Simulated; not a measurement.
Start from `CN(C)[Si]N` and change one atom or group to get `C[N](C)[Mg][OH]`.

PBE0-D4/def2-TZVP geometries, multiplicity 1. Each molecule was computed in one conformer, which needn't be the lowest.

| property | `CN(C)[Si]N` |
| --- | --- |
| size of the dipole moment (ωB97M-V/def2-TZVPP) / D | 1.96 |
| HOMO energy (PBE/def2-TZVPP) / eV | -5.16 |
| HOMO energy (ωB97M-V/def2-TZVPP) / eV | -8.40 |
| HOMO energy (B3LYP/def2-TZVPP) / eV | -6.07 |
| HOMO–LUMO gap (B3LYP/def2-TZVPP) / eV | 5.57 |
| HOMO energy (PBE0/def2-TZVPP) / eV | -6.25 |

**Question.** Give the same properties after the change, and the shifts. (An estimate is asked.)

**Answer.** The calculation gave: 
```
                                          property  `C[N](C)[Mg][OH]`  shift
size of the dipole moment (ωB97M-V/def2-TZVPP) / D               0.73  -1.23
                 HOMO energy (PBE/def2-TZVPP) / eV              -4.22   0.94
             HOMO energy (ωB97M-V/def2-TZVPP) / eV              -7.74   0.66
               HOMO energy (B3LYP/def2-TZVPP) / eV              -5.26   0.81
             HOMO–LUMO gap (B3LYP/def2-TZVPP) / eV               4.00  -1.57
                HOMO energy (PBE0/def2-TZVPP) / eV              -5.43   0.82
```

With PBE0 the HOMO rises by 0.82 eV and the LUMO falls by 0.64 eV, so the gap narrows by about 1.46 eV. PBE moves the HOMO by 0.94 eV and ωB97M-V by 0.66 eV. The zero-point energy changes by -42.3 kJ/mol with -3 modes. Dipoles are sizes alone; their direction can turn.

B3LYP here is the variant with VWN-RPA as its local correlation; programs differ in this.

Positive LUMOs are unbound, so they and the gaps depend on the basis.

Wall times of runs on species here (12 to 13 atoms): PBE0-D4/def2-TZVPP single point (2 runs), 4 to 13 s each; B97M-V/def2-TZVPP single point (2 runs), 13 to 40 s each; wB97M-V/def2-TZVPP single point (2 runs), 16 to 42 s each; PBE0-D4/def2-TZVP relaxation (2 runs), 41 s to 2.5 min each; PBE0-D4/def2-TZVP vibrational analysis (2 runs), 3.4 to 11 min each. They ran on 4 threads of Arm Neoverse V1 (where recorded). Some hosts were shared, and the program was a development build.
